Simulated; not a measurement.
Reactions of C2H4FIn (`C=[C](F)[InH2]`).

Computed with an electronic-structure code on PBE0-D4/def2-TZVP structures; ΔE is electronic, products minus reactants. CCSD(T)/CBS is the MP2 limit (def2-TZVPP, def2-QZVPP) plus CCSD(T) − MP2 in def2-TZVPP, frozen cores. This one scheme is used for every species. Functionals use def2-TZVPP. def2 core potentials past Kr. For Ga, In, Se outer-core shells are correlated without core-valence functions, which leaves a few kJ/mol of doubt a bond. Scalar relativity is left out up to krypton. One conformer a species, not always the lowest.

```json
{"reaction": "`C=[C](F)[InH2]` + `[NH2][GaH][OH]` → `[OH][GaH][NH][InH2]` + `C=CF`", "B2PLYP (kJ/mol)": "-52", "ωB97M-V (kJ/mol)": "-44", "CCSD(T)/CBS(def2) (kJ/mol)": "-54"}
{"reaction": "`C=[C](F)[InH2]` + `[CH3][InH2]` → `C=[C](F)[InH][CH3]` + `[InH3]`", "B2PLYP (kJ/mol)": "-2", "ωB97M-V (kJ/mol)": "-3", "CCSD(T)/CBS(def2) (kJ/mol)": "-3"}
{"reaction": "`C=[C](F)[InH2]` + `N=C(O)O` → `N=C(O)[O][InH2]` + `C=CF`", "B2PLYP (kJ/mol)": "-75", "ωB97M-V (kJ/mol)": "-69", "CCSD(T)/CBS(def2) (kJ/mol)": "-78"}
{"reaction": "`C=[C](F)[InH2]` + `C=N` → `C=NC(=C)F` + `[InH3]`", "B2PLYP (kJ/mol)": "-2", "ωB97M-V (kJ/mol)": "-2", "CCSD(T)/CBS(def2) (kJ/mol)": "6"}
{"reaction": "`C=[C](F)[InH2]` + H₂Se → `[SeH][InH2]` + `C=CF`", "B2PLYP (kJ/mol)": "-139", "ωB97M-V (kJ/mol)": "-134", "CCSD(T)/CBS(def2) (kJ/mol)": "-138"}
{"reaction": "`C=[C](F)[InH2]` + SiH₄ → `C=[C]([SiH3])[InH2]` + H–F", "B2PLYP (kJ/mol)": "-65", "ωB97M-V (kJ/mol)": "-64", "CCSD(T)/CBS(def2) (kJ/mol)": "-85"}
{"reaction": "`C=[C](F)[InH2]` + `O[SiH3]` → `[SiH3][O][InH2]` + `C=CF`", "B2PLYP (kJ/mol)": "-80", "ωB97M-V (kJ/mol)": "-73", "CCSD(T)/CBS(def2) (kJ/mol)": "-80"}
{"reaction": "`C=[C](F)[InH2]` + `CSC(C)F` → `C[CH](F)[InH2]` + `C=C(F)SC`", "B2PLYP (kJ/mol)": "28", "ωB97M-V (kJ/mol)": "32", "CCSD(T)/CBS(def2) (kJ/mol)": "31"}
{"reaction": "`C=[C](F)[InH2]` + `C[SiH2]C=O` → `O=C[SiH2][CH2][InH2]` + `C=CF`", "B2PLYP (kJ/mol)": "-4", "ωB97M-V (kJ/mol)": "-3", "CCSD(T)/CBS(def2) (kJ/mol)": "-9"}
```

Largest T1 diagnostic: 0.016, for `N=C(O)[O][InH2]`.

Wall times of runs on species here (2 to 12 atoms): PBE0-D4/def2-TZVPP single point (23 runs), 0.15 to 4.5 s each on 2 to 4 threads, plus one NVIDIA H100 GPU for one of the runs; PBE0-D4/def2-TZVP vibrational analysis (21 runs), 1.2 s to 3.6 min each on 2 to 4 threads, plus one NVIDIA H100 GPU for one of the runs. They ran on various AMD EPYC, Arm Neoverse and Intel Xeon processors (where recorded). Some hosts and some GPUs were shared, so the times are rough. The program was a development build.
